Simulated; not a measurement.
Dynamic dipole polarisability and lines of the radium ion Ra2+, [Rn]. Calculated with a radial shooting solver on a logarithmic mesh with Libxc functionals: scalar-relativistic Kohn-Sham, PBE, spin-unpolarised, spherical densities, finite nucleus; Fermi nuclear charge, rms radius of each element as measured or else 0.836 A^(1/3) + 0.57 fm. Time-dependent linear response with the Hartree and adiabatic LDA kernel, continuum included through the Sternheimer equations, no spin-orbit coupling, so fine structure and intercombination lines are absent. Lines are the poles of the dipole polarisability below minus the highest occupied eigenvalue, found on a grid refined at the orbital gaps; the lowest seven at most are given, and weak or close lines can be missed. The first line takes the name of the lowest orbital gap if no other gap lies below it; otherwise a line is named after a gap within 0.6 % of it, if that gap stands alone.

| photon energy (eV) | alpha (bohr^3) |
|---|---|
| 0 | 13.81 |
| 1.412 | 13.87 |
| 3.294 | 14.16 |
| 5.176 | 14.71 |
| 7.058 | 15.60 |
| 8.941 | 16.99 |
| 10.823 | 19.18 |
| 12.705 | 22.97 |
| 14.587 | 31.45 |
| 16.470 | -1.212 |
| 18.352 | 56.68 |
| 20.234 | -115.5 |
| 22.116 | -19.86 |
| 23.999 | 6.971 |
| 25.881 | -1.284 |
| 27.763 | -28.94 |

Lines (eV, oscillator strength): 16.175 (76.65 nm, 6p-7s), f = 0.470; 19.570 (63.35 nm, unassigned), f = 4.28; 23.412 (52.96 nm, 6p-8s), f = 0.156; 24.495 (50.62 nm, unassigned), f = 0.697; 25.648 (48.34 nm, 6p-9s), f = 0.0624; 26.127 (47.45 nm, unassigned), f = 0.255; 26.953 (46.00 nm, 6p-9d), f = 0.123. Higher lines, where found, are left out when the end of the mesh affects them. Those listed give 81 % of the static polarisability (sum of f/w^2). Orbital energy gaps for comparison: 6p-7s 16.081 eV; 6p-6d 16.989 eV; 6p-8s 23.379 eV; 6p-7d 24.033 eV; 6p-9s 25.635 eV. At laser wavelengths: 1550 nm 13.83, 1064 nm 13.85, 780 nm 13.89, 532 nm 13.98, 355 nm 14.20, 266 nm 14.53, 193 nm 15.25 bohr^3.

The calculation behind this needed 18 s of wall time on one thread (processor not recorded).
